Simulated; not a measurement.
Values are calculated unless marked as measured or tabulated.
Question: These are the eigenvalues of the occupied orbitals of an atom or ion with whole-number occupations (eV). Level of theory: scalar-relativistic Kohn-Sham, LDA (Slater exchange, Perdew-Wang correlation), spin-unpolarised, spherical densities, finite nucleus; Fermi nuclear charge, rms radius of each element as measured or else 0.836 A^(1/3) + 0.57 fm (a radial shooting solver on a logarithmic mesh with Libxc functionals).

| orbital | eigenvalue |
|---|---|
| 1s | -222528.2 |
| 2s | -46591.14 |
| 2p | -33532.06 |
| 3s | -12663.29 |
| 3p | -9206.467 |
| 3d | -7340.885 |
| 4s | -3729.631 |
| 4p | -2613.926 |
| 4d | -1906.624 |
| 4f | -1279.863 |
| 5s | -1032.944 |
| 5p | -655.0073 |
| 5d | -391.5218 |
| 6s | -222.2163 |
| 5f | -154.9832 |
| 6p | -112.2487 |
| 6d | -36.2767 |
| 7s | -28.0263 |
| 7p | -7.3119 |

Which element is it, and in what charge state? The configuration may be excited.

Answer: Z = 118, oganesson, charge 0: Og in [Rn] 5f14 6d10 7s2 7p6. The list shows which subshells hold electrons but not how many an open one holds; the 1s level, -8177.8 hartree, gives Z - s = 127.9 by -(Z - s)^2/2, which with screening and relativity narrows Z to a few neighbours, and the depths of the outer levels then fix element, charge and occupations together.

The run behind this took 0.18 s of wall time on one thread (processor not recorded).
